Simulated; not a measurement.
Isolated molecules relaxed with PBE0-D4/def2-TZVP; ΔE leaves out vibrations. CCSD(T)/CBS adds triple-zeta CCSD(T) − MP2 to the extrapolated MP2 energy (def2 sets, frozen cores). This one scheme is used for every species. DFT in def2-TZVPP. B3LYP here is the variant with VWN-RPA as its local correlation; programs differ in this. For Ge outer-core shells are correlated without core-valence functions, which leaves a few kJ/mol of doubt a bond. Scalar relativity is left out up to krypton. One conformer a species, not always the lowest.

Consider the ligand exchange at a Ge–C bond: `[CH3][GeH2][CH2]Cl` + `N=CO` → `[CH3][GeH2]/[N]=C\O` + `CCl`.

| level | ΔE (kcal/mol) | difference from CCSD(T)/CBS |
| --- | --- | --- |
| PBE-D4 | -3.6 | 0.0 |
| r2SCAN-D4 | -4.2 | -0.6 |
| B3LYP-D4 | -4.3 | -0.7 |
| ωB97X-V | -3.7 | -0.1 |
| ωB97M-V | -3.2 | 0.4 |
| B2PLYP | -4.6 | -1.0 |
| PBE | -3.7 | -0.1 |
| PBE0 | -3.6 | 0.0 |
| B3LYP | -4.5 | -0.9 |
| HF/def2-TZVPP | -5.3 | -1.7 |
| SCS-MP2/def2-TZVPP | -4.5 | -0.9 |
| CCSD/def2-TZVPP | -3.6 | 0.0 |
| CCSD(T)/def2-TZVPP | -3.9 | -0.3 |
| MP2/def2-QZVPP | -4.1 | -0.5 |
| HF/CBS(def2) | -5.4 | -1.8 |
| MP2/CBS(def2) | -3.9 | -0.3 |
| CCSD(T)/CBS | -3.6 | 0 |

Largest T1 diagnostic among the species: 0.014.

In def2-TZVPP, CCSD(T) changes the Hartree–Fock value by +1.4 kcal/mol (the triples alone add −0.2 kcal/mol) and MP2 changes it by +1.0 kcal/mol.

CCSD(T)/CBS has its own doubt, a few kJ/mol and more with outer-core shells, so smaller differences from it don't rank the levels.

Wall-clock times of runs on species here (5 to 12 atoms): PBE-D4/def2-TZVPP single point (4 runs), 0.9 to 3.8 s each on 2 to 4 threads; r2SCAN-D4/def2-TZVPP single point (4 runs), 1.8 to 6 s each on 2 to 4 threads; PBE0-D4/def2-TZVP relaxation (4 runs), 6.5 to 45 s each on 2 to 4 threads; CCSD(T)/def2-QZVPP single point (2 runs), 28 s to 9.2 min each on 2 threads. They ran on Arm Neoverse V1 or Arm Neoverse V2 (where recorded). Some hosts were shared, and the program was a development build.
